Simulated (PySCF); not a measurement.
## The 32-electron isoelectronic series, non-relativistic

All values are computed (PySCF 2.14, energy differences of UHF-based or UKS calculations, no spin-orbit coupling). Each ion has its own even-tempered basis scaled to its charge (17s11p8d4f4g for the first); frozen: [Ne]. Ionisation energies in eV.

```tsv
ion	configuration	UHF	LDA	PBE	PBE0	r2SCAN	MP2 (outer shells)	NIST (with spin-orbit, Breit and QED)
Rn⁵⁴⁺	[Ar] 3d10 4s2 4p2 (3P)	3162.4	3165.5	3164.7	3164.5	3164.7	3163.5	3433 ± 5 (t)
Ra⁵⁶⁺	[Ar] 3d10 4s2 4p2 (3P)	3374.4	3377.6	3376.9	3376.6	3376.7	3375.6	3682 ± 5 (t)
Th⁵⁸⁺	[Ar] 3d10 4s2 4p2 (3P)	3594.9	3598.1	3597.4	3597.1	3597.2	3596.0	3943 ± 6 (t)
U⁶⁰⁺	[Ar] 3d10 4s2 4p2 (3P)	3822.1	3825.4	3824.7	3824.4	3824.5	3823.2	4214 ± 10 (t)
Pu⁶²⁺	[Ar] 3d10 4s2 4p2 (3P)	4055.9	4059.4	4058.7	4058.4	4058.5	4057.0	4496 ± 15 (t)
Cf⁶⁶⁺	[Ar] 3d10 4s2 4p2 (3P)	4541.7	4545.3	4544.6	4544.2	4544.3	4542.8	5100 ± 40 (t)
Fm⁶⁸⁺	[Ar] 3d10 4s2 4p2 (3P)	4795.9	4799.6	4798.8	4798.5	4798.5	4796.9	5420 ± 50 (t)
No⁷⁰⁺	[Ar] 3d10 4s2 4p2 (3P)	5056.8	5060.6	5059.9	5059.5	5059.5	5057.8	5750 ± 60 (t)
Rf⁷²⁺	[Ar] 3d10 4s2 4p2 (3P)	5324.5	5328.3	5327.6	5327.2	5327.2	5325.5	6100 ± 70 (t)
```

**Question.** Interpolate the row of Cm⁶⁴⁺.

**Answer.** configuration [Ar] 3d10 4s2 4p2 (3P); UHF 4296.4; LDA 4300.0; PBE 4299.3; PBE0 4298.9; r2SCAN 4299.0; MP2 (outer shells) 4297.5; NIST (with spin-orbit, Breit and QED) 4791 ± 24 (t).

Each ion has its own basis, so a series isn't perfectly smooth.

NIST values marked (s) are semi-empirical, (t) theoretical. Open shells are high-spin determinants of the terms that Hund's rules give.

All relativistic terms are absent from the calculated values; where these lie close to NIST, scalar and spin-orbit shifts of opposite sign can cancel.
